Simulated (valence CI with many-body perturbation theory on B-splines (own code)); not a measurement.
# E1 transitions of Pa75+

Level of theory: valence CI with perturbative core correlation (CI+MBPT): six valence electrons over a frozen Dirac-Fock core [Ne], radial functions for each j: 9 s, 9 p, 8 d, 6 f, 3 g, 1 h, with the one-electron correlation potential Σ1 (screened to all orders), the two-electron term Σ2, the three-electron term Σ3, Breit, model QED; selected single and double excitations, second order for the rest, scaled by the run's own slope (own B-spline code, finite nucleus).

The last digits are not significant, and no measured levels were compared; by estimate large intervals hold to a few tenths of a per cent, small ones and those within an open d or f shell to about a per cent. Among the levels kept, up to 1200 cm⁻¹ of a level comes from second order outside the variational space, and about a tenth of that is noise between levels of different J, which matters for small intervals.

Lines 101 to 150 of 154 in falling wavelength, among levels below 113.50 Ry, chosen from the strongest by gf and those to the six lowest levels. Wavelengths and rates use the calculated energies. Electric multipoles are in the length gauge with retardation, E1 and E2 with the static RPA response of the core. Weak lines are less certain than strong ones. Lines between different terms over intervals too small for the method are left out, as are lines whose strength nearly cancels. The highest levels of a list are the least certain.

Levels are named by their leading jj configuration (3d3/2^4 stands for four electrons in 3d with j = 3/2), which in mixed levels can hold well under half, so a name can repeat and another be missing. Letters in brackets count levels of one name in rising energy.

| λ vac (Å) | Upper | Lower | A (s⁻¹) | S (a.u.) |
| --- | --- | --- | --- | --- |
| 19.16 | (3s^2 3p1/2 3p3/2^3) J=1 | (3s^2 3p1/2^2 3p3/2 3d3/2) J=1 | 8.15e+08 | 8.49e-06 |
| 18.85 | (3s^2 3p1/2 3p3/2^2 3d5/2) J=1 [b] | (3s^2 3p1/2^2 3d3/2 3d5/2) J=1 | 1.30e+09 | 1.29e-05 |
| 18.83 | (3s^2 3p1/2 3p3/2^2 3d5/2) J=3 [b] | (3s^2 3p1/2^2 3d3/2 3d5/2) J=2 | 4.46e+08 | 1.03e-05 |
| 18.83 | (3s^2 3p1/2 3p3/2^3) J=2 | (3s^2 3p1/2^2 3p3/2 3d3/2) J=1 | 3.43e+09 | 5.65e-05 |
| 18.82 | (3s^2 3p1/2 3p3/2^3) J=2 | (3s^2 3p1/2^2 3p3/2 3d3/2) J=3 | 2.22e+07 | 3.65e-07 |
| 18.82 | (3s^2 3p1/2 3p3/2^3) J=1 | (3s^2 3p1/2^2 3p3/2 3d3/2) J=2 | 3.20e+06 | 3.16e-08 |
| 18.49 | (3s^2 3p1/2 3p3/2^3) J=2 | (3s^2 3p1/2^2 3p3/2 3d3/2) J=2 | 2.67e+09 | 4.17e-05 |
| 18.42 | (3s^2 3p1/2 3p3/2^2 3d5/2) J=3 [c] | (3s^2 3p1/2^2 3d3/2 3d5/2) J=2 | 8.32e+08 | 1.80e-05 |
| 18.36 | (3s^2 3p1/2 3p3/2^2 3d5/2) J=2 [c] | (3s^2 3p1/2^2 3d3/2 3d5/2) J=2 | 1.59e+09 | 2.43e-05 |
| 18.34 | (3s^2 3p1/2 3p3/2^2 3d3/2) J=1 [c] | (3s^2 3p1/2^2 3d3/2^2) J=0 | 2.06e+09 | 1.88e-05 |
| 18.04 | (3s^2 3p1/2 3p3/2^2 3d5/2) J=3 [c] | (3s^2 3p1/2^2 3d3/2 3d5/2) J=3 | 1.25e+09 | 2.53e-05 |
| 18.02 | (3s^2 3p1/2 3p3/2^2 3d3/2) J=3 [b] | (3s^2 3p1/2^2 3d3/2^2) J=2 | 2.91e+09 | 5.88e-05 |
| 17.71 | (3s^2 3p1/2 3p3/2^2 3d3/2) J=2 [c] | (3s^2 3p1/2^2 3d3/2^2) J=2 | 1.48e+09 | 2.03e-05 |
| 16.27 | (3s^2 3p1/2^2 3d5/2^2) J=4 | (3s^2 3p1/2^2 3p3/2 3d3/2) J=3 | 3.23e+09 | 6.19e-05 |
| 16.00 | (3s^2 3p1/2^2 3d5/2^2) J=2 | (3s^2 3p1/2^2 3p3/2 3d3/2) J=1 | 3.80e+09 | 3.84e-05 |
| 16.00 | (3s^2 3p1/2^2 3d5/2^2) J=2 | (3s^2 3p1/2^2 3p3/2 3d3/2) J=3 | 1.23e+09 | 1.25e-05 |
| 15.76 | (3s^2 3p1/2^2 3d5/2^2) J=2 | (3s^2 3p1/2^2 3p3/2 3d3/2) J=2 | 1.66e+09 | 1.60e-05 |
| 15.33 | (3s^2 3p1/2^2 3d5/2^2) J=0 | (3s^2 3p1/2^2 3p3/2 3d3/2) J=1 | 2.55e+08 | 4.54e-07 |
| 12.71 | (3s 3p1/2^2 3p3/2^2 3d3/2) J=4 | (3s^2 3p1/2^2 3p3/2 3d5/2) J=3 | 7.63e+10 | 6.95e-04 |
| 12.50 | (3s 3p1/2^2 3p3/2^2 3d3/2) J=3 | (3s^2 3p1/2^2 3p3/2 3d5/2) J=2 | 3.24e+10 | 2.19e-04 |
| 12.36 | (3s 3p1/2^2 3p3/2^2 3d3/2) J=3 | (3s^2 3p1/2^2 3p3/2 3d5/2) J=4 | 3.38e+09 | 2.21e-05 |
| 10.39 | (3s 3p1/2^2 3p3/2^2 3d3/2) J=2 | (3s^2 3p1/2^2 3p3/2 3d3/2) J=1 | 1.15e+12 | 3.19e-03 |
| 10.39 | (3s 3p1/2^2 3p3/2^2 3d3/2) J=2 | (3s^2 3p1/2^2 3p3/2 3d3/2) J=3 | 8.61e+09 | 2.39e-05 |
| 10.35 | (3s 3p1/2^2 3p3/2^2 3d3/2) J=1 | (3s^2 3p1/2^2 3p3/2 3d3/2) J=0 | 1.39e+12 | 2.29e-03 |
| 10.35 | (3s 3p1/2^2 3p3/2^2 3d3/2) J=1 | (3s^2 3p1/2^2 3p3/2 3d3/2) J=1 | 9.94e+11 | 1.63e-03 |
| 10.29 | (3s 3p1/2^2 3p3/2^2 3d3/2) J=2 | (3s^2 3p1/2^2 3p3/2 3d3/2) J=2 | 6.12e+11 | 1.65e-03 |
| 10.29 | (3s 3p1/2^2 3p3/2^2 3d3/2) J=3 | (3s^2 3p1/2^2 3p3/2 3d3/2) J=3 | 1.78e+11 | 6.70e-04 |
| 10.25 | (3s 3p1/2^2 3p3/2^2 3d3/2) J=1 | (3s^2 3p1/2^2 3p3/2 3d3/2) J=2 | 3.91e+10 | 6.23e-05 |
| 10.23 | (3s 3p1/2^2 3p3/2^2 3d3/2) J=4 | (3s^2 3p1/2^2 3p3/2 3d3/2) J=3 | 2.92e+12 | 1.39e-02 |
| 10.19 | (3s 3p1/2^2 3p3/2^2 3d3/2) J=3 | (3s^2 3p1/2^2 3p3/2 3d3/2) J=2 | 2.38e+12 | 8.69e-03 |
| 10.17 | (3s^2 3p1/2 3p3/2^2 3d3/2) J=1 [a] | (3s^2 3p1/2^2 3p3/2^2) J=0 | 1.09e+12 | 1.69e-03 |
| 10.12 | (3s 3p1/2^2 3p3/2^3) J=2 | (3s^2 3p1/2^2 3p3/2^2) J=2 | 4.78e+12 | 1.22e-02 |
| 9.985 | (3s^2 3p1/2 3p3/2^2 3d3/2) J=1 [b] | (3s^2 3p1/2^2 3p3/2^2) J=0 | 1.17e+12 | 1.73e-03 |
| 9.956 | (3s^2 3p1/2 3p3/2^2 3d3/2) J=1 [a] | (3s^2 3p1/2^2 3p3/2^2) J=2 | 2.17e+12 | 3.17e-03 |
| 9.836 | (3s^2 3p1/2 3p3/2^2 3d3/2) J=2 [a] | (3s^2 3p1/2^2 3p3/2^2) J=2 | 1.46e+08 | 3.44e-07 |
| 9.781 | (3s^2 3p1/2 3p3/2^2 3d3/2) J=1 [b] | (3s^2 3p1/2^2 3p3/2^2) J=2 | 1.80e+12 | 2.50e-03 |
| 9.759 | (3s^2 3p1/2 3p3/2^2 3d3/2) J=3 [a] | (3s^2 3p1/2^2 3p3/2^2) J=2 | 2.74e+11 | 8.81e-04 |
| 9.549 | (3s^2 3p1/2 3p3/2^2 3d3/2) J=2 [b] | (3s^2 3p1/2^2 3p3/2^2) J=2 | 1.14e+12 | 2.44e-03 |
| 9.450 | (3s^2 3p1/2 3p3/2^2 3d3/2) J=1 [c] | (3s^2 3p1/2^2 3p3/2^2) J=0 | 1.14e+12 | 1.43e-03 |
| 9.417 | (3s^2 3p1/2 3p3/2^2 3d3/2) J=3 [b] | (3s^2 3p1/2^2 3p3/2^2) J=2 | 1.59e+13 | 4.58e-02 |
| 9.330 | (3s^2 3p1/2 3p3/2^2 3d3/2) J=2 [c] | (3s^2 3p1/2^2 3p3/2^2) J=2 | 2.50e+13 | 5.02e-02 |
| 9.330 | (3s^2 3p1/2 3p3/2^2 3d3/2) J=1 [d] | (3s^2 3p1/2^2 3p3/2^2) J=0 | 2.28e+13 | 2.74e-02 |
| 9.266 | (3s^2 3p1/2 3p3/2^2 3d3/2) J=1 [c] | (3s^2 3p1/2^2 3p3/2^2) J=2 | 2.29e+13 | 2.70e-02 |
| 9.151 | (3s^2 3p1/2 3p3/2^2 3d3/2) J=1 [d] | (3s^2 3p1/2^2 3p3/2^2) J=2 | 1.43e+13 | 1.62e-02 |
| 8.460 | (3s^2 3p1/2 3p3/2^2 3d5/2) J=1 [a] | (3s^2 3p1/2^2 3p3/2^2) J=0 | 3.20e+10 | 2.87e-05 |
| 8.439 | (3s^2 3p1/2 3p3/2^2 3d5/2) J=3 [a] | (3s^2 3p1/2^2 3p3/2^2) J=2 | 7.34e+09 | 1.52e-05 |
| 8.313 | (3s^2 3p1/2 3p3/2^2 3d5/2) J=1 [a] | (3s^2 3p1/2^2 3p3/2^2) J=2 | 1.82e+09 | 1.55e-06 |
| 8.249 | (3s^2 3p1/2 3p3/2^2 3d5/2) J=1 [b] | (3s^2 3p1/2^2 3p3/2^2) J=0 | 1.37e+10 | 1.14e-05 |
| 8.192 | (3s^2 3p1/2 3p3/2^2 3d5/2) J=2 [a] | (3s^2 3p1/2^2 3p3/2^2) J=2 | 3.81e+08 | 5.17e-07 |
| 8.146 | (3s^2 3p1/2 3p3/2^2 3d5/2) J=3 [b] | (3s^2 3p1/2^2 3p3/2^2) J=2 | 3.50e+07 | 6.53e-08 |

Timing: the run behind this took 6.9 min of wall time on one thread of Intel Xeon at 2.3 GHz. The host was shared, so the time is rough.
